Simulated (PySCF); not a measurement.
Start geometry of `C#CB(C)OC` from GFN2-xTB (Å):
```
atom  x, y, z in Å
C1     0.479    2.431    0.332
C2     0.042    1.333    0.162
B3    -0.484   -0.095   -0.054
C4    -1.995   -0.343   -0.183
O5     0.344   -1.157   -0.132
C6     1.742   -1.107   -0.023
H7     0.811    3.439    0.474
H8    -2.242   -1.389   -0.340
H9    -2.447    0.226   -0.991
H10   -2.555   -0.015    0.724
H11    2.104   -0.097    0.149
H12    2.182   -1.511   -0.935
H13    2.025   -1.734    0.807
```

Problem. What comes out of this run: PBE0-D3(BJ)/def2-SVP geometry optimisation, gas phase (PySCF)?

Solution. 
```
atom  x, y, z in Å
C1     0.336    2.440    0.273
C2    -0.090    1.312    0.102
B3    -0.679   -0.104   -0.115
C4    -2.230   -0.315   -0.228
O5     0.132   -1.181   -0.204
C6     1.532   -1.147   -0.106
H7     0.710    3.437    0.424
H8    -2.494   -1.367   -0.405
H9    -2.648    0.304   -1.039
H10   -2.725    0.026    0.696
H11    1.912   -0.125    0.047
H12    1.969   -1.560   -1.029
H13    1.850   -1.780    0.737
```

The energy falls by 2.1 kcal/mol over 5 energy and gradient evaluations, the largest force component goes from 0.0465 to 2.2e-04 Eh/bohr, and the atoms move by 0.028 Å rms after alignment. The bond that changes most is B3–C4 (three-coordinate boron to sp3 carbon bound to boron), which lengthens by 0.032 Å. Bonds longer at the end by more than 0.005 Å: 8 of 12; shorter: 1. Among the angles that change most is C2–C1–H7, from 176.6° to 179.9°. Rotational constants go from 4048, 3249, 1843 to 3960, 3215, 1815 MHz. The orientation of the end geometry is arbitrary; only internal coordinates are fixed.

The run used 119 basis functions and 35 SCF cycles in all. Hardware: an Arm Neoverse V1 with one thread, no GPU, on a shared host. Cost: 25 s of wall time, 0.51 GiB resident at most.

Stationary, but not proved a minimum. One conformer, not necessarily the lowest.
